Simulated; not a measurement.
Two structures of CH6F2Si, singlet, reached by relaxing down either side of one saddle point (PBE0-D4/def2-TZVP). Energies are electronic, without zero-point energy. Program: an electronic-structure code. Basis: def2-TZVPP and def2-QZVPP. Cores are frozen in the correlated methods. Extrapolation: Hartree–Fock as exp(−7.88 √X), correlation as X^−2.97. First:

| atom | x (Å) | y (Å) | z (Å) |
| --- | --- | --- | --- |
| Si1 | -0.7208 | -0.7542 | -0.0672 |
| C2 | 0.5060 | -0.1304 | 1.1532 |
| F3 | 0.0016 | -1.0539 | -1.4537 |
| F4 | -1.3294 | -2.1348 | 0.4373 |
| H5 | -1.8496 | 0.1584 | -0.3390 |
| H6 | 0.5096 | 2.2989 | -1.8360 |
| H7 | 0.5979 | 1.6134 | -2.1189 |
| H8 | 0.0280 | 0.0513 | 2.1188 |
| H9 | 1.3097 | -0.8560 | 1.2988 |
| H10 | 0.9472 | 0.8073 | 0.8070 |

Second:

Si1  (-0.960, -0.704, -1.391)
C2  (0.966, 0.757, 1.405)
F3  (-1.814, -1.261, -2.606)
F4  (-0.298, -1.945, -0.658)
H5  (-1.875, -0.034, -0.449)
H6  (1.352, 1.238, 0.506)
H7  (0.112, 0.152, -1.930)
H8  (-0.064, 1.071, 1.576)
H9  (1.006, -0.326, 1.289)
H10  (1.576, 1.051, 2.258)
(Å)

Which bonds change from the first to the second?

CH₄F₂Si ([CH3][SiH]([F])[F]) + H₂ → SiH₂F₂ ([F][SiH2][F]) + CH₄; bonds formed: Si1–H7, C2–H6; bonds broken: Si1–C2, H6–H7.

Give the saddle point's structure and its height above each. (To be estimated.)

Computed: 68.71 kcal/mol above the first and 71.71 kcal/mol above the second (CCSD(T) at an estimated basis limit (MP2 extrapolated from triple and quadruple zeta, plus CCSD(T) − MP2 in triple zeta)).
```xyz
10
angstrom
Si -0.6475 -0.3541 -0.6518
C 0.6598 0.2729 0.9041
F -0.0369 -1.2225 -1.8434
F -1.0194 -1.6027 0.3066
H -1.9518 0.3237 -0.6767
H 0.4543 0.7787 -0.3262
H 0.0251 0.9681 -1.3845
H -0.0716 0.3715 1.7040
H 1.2290 -0.6511 1.0015
H 1.3591 1.1155 0.9663
```

T1 diagnostic: at most 0.012.

Labels in which every atom is bracketed show which atoms are joined, not bond orders.

For scale, one of the runs: CCSD(T)/def2-TZVPP, 219 basis functions, launched by `dft run in.yaml --threads 4 --pin off --events-out ev --progress --plain --max-ram 9574MiB`. Time: 82 s of wall clock on 4 CPU threads of an Arm Neoverse V1; the host was shared. Peak host memory: 3.4 GiB.
